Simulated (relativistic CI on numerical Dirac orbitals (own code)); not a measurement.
**Db28+: q coefficients and field-shift factors**

Method of calculation: Dirac-Coulomb-Breit CI, KLI orbitals optimised for each configuration, derivatives by finite differences, unscaled Slater integrals, QED left out (own radial code, finite nucleus).

Configurations in the expansion (outside the closed core [Kr] 4d10 4f14): 5s2.5p6.5d9, 5s2.5p6.5d8.5f, 5s2.5p5.5d10, 5s2.5p6.5d8.6s, 5s2.5p5.5d9.5f, 5s.5p6.5d10, 5s2.5p6.5d8.6p, 5s2.5p6.5d7.6s2. Levels of other configurations are missing.

With x = (α/α₀)² − 1 an excitation energy changes as ω = ω₀ + qx; K = 2q/ω₀ is the relative enhancement. Terms are leading LS components, so labels can repeat. The field-shift factor is F = δν/δ⟨r²⟩ for the transition from the lowest level.

Lowest level 5s2.5p6.5d9 2D_5/2.

| Level | ω₀ (cm⁻¹) | q (cm⁻¹) | K | F (GHz/fm²) |
| --- | --- | --- | --- | --- |
| 5s2.5p6.5d9 2D_3/2 | 196129 | 199100 | 2.03 | 45.2 |
| 5s2.5p5.5d10 2P°_3/2 | 1331891 | 145100 | 0.218 | 167 |
| 5s2.5p6.5d8.5f 4F°_5/2 | 1349231 | -11180 | -0.0166 | 151 |
| 5s2.5p6.5d8.5f 4F°_7/2 | 1358492 | -6343 | -0.00934 | 153 |
| 5s2.5p6.5d8.5f 4D°_3/2 | 1369898 | 54820 | 0.08 | 162 |
| 5s2.5p6.5d8.5f 2I°_13/2 | 1376015 | -12110 | -0.0176 | 152 |
| 5s2.5p6.5d8.5f 4G°_9/2 | 1377702 | -6510 | -0.00945 | 155 |
| 5s2.5p6.5d8.5f 2F°_5/2 | 1378124 | -5512 | -0.008 | 155 |
| 5s2.5p6.5d8.5f 4H°_11/2 | 1386674 | -8422 | -0.0121 | 154 |
| 5s2.5p6.5d8.5f 2G°_7/2 | 1397690 | -4813 | -0.00689 | 156 |
| 5s2.5p6.5d8.5f 2D°_3/2 | 1400382 | -7608 | -0.0109 | 156 |
| 5s2.5p6.5d8.5f 4I°_15/2 | 1407284 | 26160 | 0.0372 | 169 |
| 5s2.5p6.5d8.5f 2P°_1/2 | 1408103 | 26630 | 0.0378 | 168 |

At this charge energies of transitions that change n are usually good to better than 1 %, and those within a shell (Δn = 0) to a few per cent.
